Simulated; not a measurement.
Geometry (Å), basis def2-TZVP:
```xyz
2

Ga    -0.49702    -0.45494    -0.72799
F      0.48296     0.38628     0.71666
```

Output of a run of the program:

```
Functional definition: B3LYP
integrals: 0.02 GiB planned
559 factors; their error is unknown
mean field: 0.26 GiB planned
mean field evaluation 1: about -55091.4826 eV, gradient 3.1e1 eV
mean field evaluation 2: about -55038.4806 eV, gradient 1.2e2 eV
mean field evaluation 4: about -55094.4124 eV, gradient 8.6e0 eV
mean field evaluation 8: about -55094.7487 eV, gradient 7.6e-2 eV
mean field evaluation 16: about -55094.7487 eV, gradient 2.0e-5 eV
mean field -55094.74873246 eV, -2024.6946713558 hartree, gradient 2.0e-5 eV, S^2 2.004455; 1 other end points of the search recorded, 0 dependent functions left out
the calculation of the forces begins
reference -55094.74890400 eV, -2024.6946776599 hartree; 21, 19 occupied and 58, 60 virtual orbitals, 559 factors
relax step   1: F+E_penalty+E_count = -55094.77375079 eV  Δ(F+E_penalty+E_count) = +0.000e0 eV  max|allowed force component| = 1.464e0 eV/Å  Δτ_max = 0.0000 Å  (47 SCF iters, accepted)
these checks for a lower state are left out or cut short: starts, cluster_reference, orbital_swaps, neighbouring_geometries, increment
integrals: 0.02 GiB planned
559 factors; their error is unknown
mean field: 0.26 GiB planned
mean field evaluation 32: about -55094.8737 eV, gradient 2.3e-5 eV
mean field -55094.87365023 eV, -2024.6992619992 hartree, gradient 2.3e-5 eV, S^2 2.003273; 0 other end points of the search recorded, 0 dependent functions left out
the calculation of the forces begins
reference -55094.87382258 eV, -2024.6992683332 hartree; 21, 19 occupied and 58, 60 virtual orbitals, 559 factors
relax step   2: F+E_penalty+E_count = -55094.89869198 eV  Δ(F+E_penalty+E_count) = -1.249e-1 eV  max|allowed force component| = 9.590e-1 eV/Å  Δτ_max = 0.0376 Å  (33 SCF iters, accepted)
these checks for a lower state are left out or cut short: starts, cluster_reference, orbital_swaps, neighbouring_geometries, increment
integrals: 0.02 GiB planned
559 factors; their error is unknown
mean field: 0.27 GiB planned
mean field -55094.91080006 eV, -2024.7006272304 hartree, gradient 8.5e-6 eV, S^2 2.002121; 0 other end points of the search recorded, 0 dependent functions left out
the calculation of the forces begins
reference -55094.91097137 eV, -2024.7006335260 hartree; 21, 19 occupied and 58, 60 virtual orbitals, 559 factors
relax step   3: F+E_penalty+E_count = -55094.93589067 eV  Δ(F+E_penalty+E_count) = -3.720e-2 eV  max|allowed force component| = 7.235e-1 eV/Å  Δτ_max = 0.0616 Å  (33 SCF iters, accepted)
these checks for a lower state are left out or cut short: starts, cluster_reference, orbital_swaps, neighbouring_geometries, increment
integrals: 0.02 GiB planned
559 factors; their error is unknown
mean field: 0.27 GiB planned
mean field -55094.93037205 eV, -2024.7013464876 hartree, gradient 2.0e-5 eV, S^2 2.002434; 0 other end points of the search recorded, 0 dependent functions left out
the calculation of the forces begins
reference -55094.93054386 eV, -2024.7013528016 hartree; 21, 19 occupied and 58, 60 virtual orbitals, 559 factors
relax step   4: F+E_penalty+E_count = -55094.95544555 eV  Δ(F+E_penalty+E_count) = -1.955e-2 eV  max|allowed force component| = 1.656e-2 eV/Å  Δτ_max = 0.0216 Å  (31 SCF iters, accepted)
these checks for a lower state are left out or cut short: starts, cluster_reference, orbital_swaps, neighbouring_geometries, increment
integrals: 0.02 GiB planned
559 factors; their error is unknown
mean field: 0.26 GiB planned
mean field -55094.93038379 eV, -2024.7013469193 hartree, gradient 3.1e-5 eV, S^2 2.002426; 0 other end points of the search recorded, 0 dependent functions left out
the calculation of the forces begins
reference -55094.93055559 eV, -2024.7013532328 hartree; 21, 19 occupied and 58, 60 virtual orbitals, 559 factors
relax step   5: F+E_penalty+E_count = -55094.95545771 eV  Δ(F+E_penalty+E_count) = -1.216e-5 eV  max|allowed force component| = 9.186e-4 eV/Å  Δτ_max = 0.0005 Å  (22 SCF iters, accepted)
integrals: 0.02 GiB planned
559 factors; their error is unknown
mean field: 0.26 GiB planned
mean field evaluation 64: about -55094.9304 eV, gradient 8.1e-2 eV
mean field -55094.93038379 eV, -2024.7013469193 hartree, gradient 3.1e-5 eV, S^2 2.002426; 2 other end points of the search recorded, 0 dependent functions left out
the calculation of the forces begins
reference -55094.93055559 eV, -2024.7013532328 hartree; 21, 19 occupied and 58, 60 virtual orbitals, 559 factors
Total energy: -55094.95562951 eV, -2024.7022746823 hartree
Atom 0 at    -0.457490    -0.421007    -0.669718 Å, force     0.000623     0.000535     0.000919 eV/Å
Atom 1 at     0.443428     0.352342     0.658384 Å, force    -0.000623    -0.000535    -0.000919 eV/Å
Dipole moment:    -0.230118    -0.197533    -0.339232 e Å
```

Write an input that produces this run.

The run is triplet GaF (21 and 19 occupied orbitals, S² near 2), an excited state; the molecule's ground state is a closed-shell singlet. One answer among several that fit: 
Input:
```yaml
crystal:
  periodic: [false, false, false]
  atoms:
    - {symbol: Ga, position_ang: [-0.49701971, -0.45493974, -0.72799179]}
    - {symbol: F, position_ang: [0.48295818, 0.38627509, 0.71665799]}
basis:
  gaussian:
    orbitals: def2-TZVP
hamiltonian:
  xc: b3lyp
  dispersion: d3bj
magnetization: {spin_polarized: true, initial_magnetization: 2}
relax: {f_tol: 0.002, max_steps: 150}
```
